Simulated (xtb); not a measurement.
xtb input (GFN1-xTB):

```bash
xtb mol.xyz --gfn 1 --sp --chrg -1 --uhf 1
```
mol.xyz:
```
6

B     -1.25234979    -0.14763825    -0.37817777
H     -1.98649362    -0.58966305     0.49743172
H     -1.47951437     1.04092505    -0.60263653
H     -1.38937100    -0.83116167    -1.38568259
O      1.18648074     0.40034332     0.32488316
C      0.27088034    -0.34744261     0.13045182
```

Output:

```
-----------------------------------------------------------
     |                   =====================                   |
     |                           x T B                           |
     |                   =====================                   |
     |                         S. Grimme                         |
     |          Mulliken Center for Theoretical Chemistry        |
     |                    University of Bonn                     |
      -----------------------------------------------------------

   xtb is free software: you can redistribute it and/or modify it under
   the terms of the GNU Lesser General Public License as published by
   the Free Software Foundation, either version 3 of the License, or
   (at your option) any later version.

   xtb is distributed in the hope that it will be useful,
   but WITHOUT ANY WARRANTY; without even the implied warranty of
   MERCHANTABILITY or FITNESS FOR A PARTICULAR PURPOSE.  See the
   GNU Lesser General Public License for more details.

   Cite this work as:
   * C. Bannwarth, E. Caldeweyher, S. Ehlert, A. Hansen, P. Pracht,
     J. Seibert, S. Spicher, S. Grimme, WIREs Comput. Mol. Sci., 2020, 11,
     e01493. DOI: 10.1002/wcms.1493

   for GFN2-xTB:
   * C. Bannwarth, S. Ehlert and S. Grimme., J. Chem. Theory Comput., 2019,
     15, 1652-1671. DOI: 10.1021/acs.jctc.8b01176
   for GFN1-xTB:
   * S. Grimme, C. Bannwarth, P. Shushkov, J. Chem. Theory Comput., 2017,
     13, 1989-2009. DOI: 10.1021/acs.jctc.7b00118
   for GFN0-xTB:
   * P. Pracht, E. Caldeweyher, S. Ehlert, S. Grimme, ChemRxiv, 2019, preprint.
     DOI: 10.26434/chemrxiv.8326202.v1
   for GFN-FF:
   * S. Spicher and S. Grimme, Angew. Chem. Int. Ed., 2020, 59, 15665-15673.
     DOI: 10.1002/anie.202004239

   for ALPB and GBSA implicit solvation:
   * S. Ehlert, M. Stahn, S. Spicher, S. Grimme, J. Chem. Theory Comput.,
     2021, 17, 4250-4261. DOI: 10.1021/acs.jctc.1c00471

   for ddCOSMO and CPCM-X implicit solvation:
   * M. Stahn, S. Ehlert, S. Grimme, J. Phys. Chem. A,
     2023, XX, XXXX-XXXX. DOI: 10.1021/acs.jpca.3c04382

   for DFT-D4:
   * E. Caldeweyher, C. Bannwarth and S. Grimme, J. Chem. Phys., 2017,
     147, 034112. DOI: 10.1063/1.4993215
   * E. Caldeweyher, S. Ehlert, A. Hansen, H. Neugebauer, S. Spicher,
     C. Bannwarth and S. Grimme, J. Chem. Phys., 2019, 150, 154122.
     DOI: 10.1063/1.5090222
   * E. Caldeweyher, J.-M. Mewes, S. Ehlert and S. Grimme, Phys. Chem. Chem. Phys.
     2020, 22, 8499-8512. DOI: 10.1039/D0CP00502A

   for sTDA-xTB:
   * S. Grimme and C. Bannwarth, J. Chem. Phys., 2016, 145, 054103.
     DOI: 10.1063/1.4959605

   in the mass-spec context:
   * V. Asgeirsson, C. Bauer and S. Grimme, Chem. Sci., 2017, 8, 4879.
     DOI: 10.1039/c7sc00601b
   * J. Koopman and S. Grimme, ACS Omega 2019, 4, 12, 15120-15133.
     DOI: 10.1021/acsomega.9b02011

   for metadynamics refer to:
   * S. Grimme, J. Chem. Theory Comput., 2019, 155, 2847-2862
     DOI: 10.1021/acs.jctc.9b00143

   for SPH calculations refer to:
   * S. Spicher and S. Grimme, J. Chem. Theory Comput., 2021, 17, 1701-1714
     DOI: 10.1021/acs.jctc.0c01306

   for ONIOM refer to:
   * C. Plett, A. Katbashev, S. Ehlert, S. Grimme, M. Bursch,
     Phys. Chem. Chem. Phys., 2023, 25, 17860-17868. DOI: 10.1039/D3CP02178E

   for DIPRO refer to:
   * J. Kohn, N. Gildemeister, S. Grimme, D. Fazzi, A. Hansen,
     J. Chem. Phys., 2023, just accepted.

   for PTB refer to:
   * S. Grimme, M. Mueller, A. Hansen, J. Chem. Phys., 2023, 158, 124111.
     DOI: 10.1063/5.0137838

   with help from (in alphabetical order)
   P. Atkinson, C. Bannwarth, F. Bohle, G. Brandenburg, E. Caldeweyher
   M. Checinski, S. Dohm, S. Ehlert, S. Ehrlich, I. Gerasimov, C. Hölzer
   A. Katbashev, J. Kohn, J. Koopman, C. Lavigne, S. Lehtola, F. März, M. Müller,
   F. Musil, H. Neugebauer, J. Pisarek, C. Plett, P. Pracht, F. Pultar,
   J. Seibert, P. Shushkov, S. Spicher, M. Stahn, M. Steiner, T. Strunk,
   J. Stückrath, T. Rose, and J. Unsleber

   ID    Z sym.   atoms
    1    5 B      1
    2    1 H      2-4
    3    8 O      5
    4    6 C      6

           -------------------------------------------------
          |                Calculation Setup                |
           -------------------------------------------------

           -------------------------------------------------
          |                 G F N 1 - x T B                 |
           -------------------------------------------------

        Reference                      10.1021/acs.jctc.7b00118
      * Hamiltonian:
        H0-scaling (s, p, d)           1.850000    2.250000    2.000000
        zeta-weighting                 0.000000
      * Dispersion:
        s8                             2.400000
        a1                             0.630000
        a2                             5.000000
        s9                             0.000000
      * Repulsion:
        kExp                           1.500000
        rExp                           1.000000
      * Coulomb:
        alpha                          2.000000
        third order                    atomic
        anisotropic                    false
      * Halogen bond correction:
        rad-scale                      1.300000
        damping                        0.440000

          ...................................................
          :                      SETUP                      :
          :.................................................:
          :  # basis functions                  18          :
          :  # atomic orbitals                  18          :
          :  # shells                           12          :
          :  # electrons                        17          :
          :  # halogen bonds                     0          :
          :  max. iterations                   250          :
          :  Hamiltonian                  GFN1-xTB          :
          :  restarted?                      false          :
          :  GBSA solvation                  false          :
          :  PC potential                    false          :
          :  electronic temp.          300.0000000     K    :
          :  accuracy                    1.0000000          :
          :  -> integral cutoff          0.2500000E+02      :
          :  -> integral neglect         0.1000000E-07      :
          :  -> SCF convergence          0.1000000E-05 Eh   :
          :  -> wf. convergence          0.2000000E-04 e    :
          :  Broyden damping             0.4000000          :
          :  net charge                         -1          :
          :  unpaired electrons                  1          :
          ...................................................

 iter      E             dE          RMSdq      gap      omega  full diag
   1     -9.9681664 -0.996817E+01  0.901E+00    1.24       0.0  T
   2    -10.0159667 -0.478003E-01  0.519E+00    1.10       1.0  T
   3    -10.0160945 -0.127855E-03  0.119E+00    1.04       1.0  T
   4    -10.0183237 -0.222915E-02  0.237E-01    1.05       1.0  T
   5    -10.0184842 -0.160554E-03  0.587E-02    1.06       1.0  T
   6    -10.0184852 -0.994267E-06  0.213E-02    1.06       1.9  T
   7    -10.0184875 -0.233160E-05  0.931E-04    1.06      43.9  T
   8    -10.0184875 -0.297704E-08  0.174E-04    1.06     234.3  T
   9    -10.0184875 -0.717311E-10  0.897E-05    1.06     455.2  T

   *** convergence criteria satisfied after 9 iterations ***

         #    Occupation            Energy/Eh            Energy/eV
      -------------------------------------------------------------
         1        2.0000           -0.5495438             -14.9538
       ...           ...                  ...                  ...
         3        2.0000           -0.3481076              -9.4725
         4        2.0000           -0.3368007              -9.1648
         5        2.0000           -0.3157515              -8.5920
         6        2.0000           -0.2383041              -6.4846
         7        2.0000           -0.2122949              -5.7768
         8        2.0000           -0.2051935              -5.5836
         9        1.0000           -0.0601123              -1.6357 (HOMO)
        10                         -0.0212400              -0.5780 (LUMO)
        11                          0.1569789               4.2716
        12                          0.1838910               5.0039
        13                          0.1873582               5.0983
        14                          0.4089484              11.1281
       ...                                ...                  ...
        18                          0.9787796              26.6339
      -------------------------------------------------------------
                  HL-Gap            0.0388724 Eh            1.0578 eV
             Fermi-level           -0.0866645 Eh           -2.3583 eV

 SCC (total)                   0 d,  0 h,  0 min,  0.006 sec
 SCC setup                      ...        0 min,  0.000 sec (  2.612%)
 Dispersion                     ...        0 min,  0.000 sec (  1.486%)
 classical contributions        ...        0 min,  0.000 sec (  0.702%)
 integral evaluation            ...        0 min,  0.001 sec ( 20.563%)
 iterations                     ...        0 min,  0.002 sec ( 32.355%)
 molecular gradient             ...        0 min,  0.002 sec ( 36.722%)
 printout                       ...        0 min,  0.000 sec (  5.242%)

         :::::::::::::::::::::::::::::::::::::::::::::::::::::
         ::                     SUMMARY                     ::
         :::::::::::::::::::::::::::::::::::::::::::::::::::::
         :: total energy              -9.938419788286 Eh    ::
         :: gradient norm              0.048790006982 Eh/a0 ::
         :: HOMO-LUMO gap              1.057771001076 eV    ::
         ::.................................................::
         :: SCC energy               -10.018487539725 Eh    ::
         :: -> electrostatic           0.159552598715 Eh    ::
         :: repulsion energy           0.081123954619 Eh    ::
         :: dispersion energy         -0.001056203181 Eh    ::
         :: halogen bond corr.         0.000000000000 Eh    ::
         :: add. restraining           0.000000000000 Eh    ::
         :: total charge              -1.000000000000 e     ::
         :::::::::::::::::::::::::::::::::::::::::::::::::::::

           -------------------------------------------------
          |                Property Printout                |
           -------------------------------------------------

    * Orbital Energies and Occupations

         #    Occupation            Energy/Eh            Energy/eV
      -------------------------------------------------------------
         1        2.0000           -0.5495438             -14.9538
         2        2.0000           -0.3842268             -10.4553
         3        2.0000           -0.3481076              -9.4725
         4        2.0000           -0.3368007              -9.1648
         5        2.0000           -0.3157515              -8.5920
         6        2.0000           -0.2383041              -6.4846
         7        2.0000           -0.2122949              -5.7768
         8        2.0000           -0.2051935              -5.5836
         9        1.0000           -0.0601123              -1.6357 (HOMO)
        10                         -0.0212400              -0.5780 (LUMO)
        11                          0.1569789               4.2716
        12                          0.1838910               5.0039
        13                          0.1873582               5.0983
        14                          0.4089484              11.1281
        15                          0.4898019              13.3282
        16                          0.4964107              13.5080
        17                          0.5045752              13.7302
Note: The following floating-point exceptions are signalling: IEEE_DENORMAL
normal termination of xtb
        18                          0.9787796              26.6339
      -------------------------------------------------------------
                  HL-Gap            0.0388724 Eh            1.0578 eV
             Fermi-level           -0.0866645 Eh           -2.3583 eV

  Mulliken/CM5 charges         n(s)   n(p)   n(d)
     1B    -0.19408 -0.52599   0.911  2.283  0.000
     2H    -0.15437 -0.05907   1.154  0.000  0.000
     3H    -0.14091 -0.04624   1.141  0.000  0.000
     4H    -0.15437 -0.05907   1.154  0.000  0.000
     5O    -0.53595 -0.57448   1.759  4.777  0.000
     6C     0.17969  0.26486   1.266  2.555  0.000

Wiberg/Mayer (AO) data.
largest (>0.10) Wiberg bond orders for each atom

 ---------------------------------------------------------------------------
     #   Z sym  total        # sym  WBO       # sym  WBO       # sym  WBO
 ---------------------------------------------------------------------------
     1   5 B    3.807 --     6 C    0.976     4 H    0.929     2 H    0.929
                             3 H    0.928
     2   1 H    0.994 --     1 B    0.929
     3   1 H    0.985 --     1 B    0.928
     4   1 H    0.994 --     1 B    0.929
     5   8 O    2.055 --     6 C    1.959
     6   6 C    3.037 --     5 O    1.959     1 B    0.976
 ---------------------------------------------------------------------------

Topologies differ in total number of bonds
Writing topology from bond orders to xtbtopo.mol

 dipole moment from electron density (au)
     X       Y       Z
   0.7277  -0.1847   0.2545  total (Debye):    2.015

           -------------------------------------------------
          | TOTAL ENERGY               -9.938419788286 Eh   |
          | GRADIENT NORM               0.048790006982 Eh/α |
          | HOMO-LUMO GAP               1.057771001076 eV   |
           -------------------------------------------------

------------------------------------------------------------------------
------------------------------------------------------------------------
 total:
 SCF:
```
